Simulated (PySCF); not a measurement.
H4Si2, triplet, at a GFN2-xTB geometry (the spin is typed, not shown lowest).

PySCF was given this input:
```python
from pyscf import gto, scf, dft

mol = gto.Mole()
mol.atom = '''
    Si    0.019218    1.021777    0.667479
    H    -0.430067    2.365032    0.260113
    Si    0.007021   -0.894166   -0.519574
    H     0.818949   -0.881450   -1.749103
    H    -1.320976   -1.357508   -0.958741
    H     0.564757   -1.912624    0.377064
'''
mol.basis = 'pc-2'
mol.charge = 0
mol.spin = 2
mol.verbose = 4
mol.build()

mf = dft.UKS(mol)
mf.xc = 'blyp'
mf = mf.density_fit(auxbasis='def2-universal-jkfit')
mf.kernel()
mf.analyze()
```

**Question.** What does this run give for the nuclear repulsion energy, number of basis functions, <S^2>?

**Answer.** 
The nuclear repulsion energy is 76.5306 Eh and the number of basis functions comes out as 124. The <S^2> is 2.003.

The <S^2> belongs to the state on which the SCF converged, which isn't shown to be the lowest. The other two values depend only on the geometry and the basis set.

**Question.** Roughly what does it cost on one core?

**Answer.** around 11 core-seconds (rough).
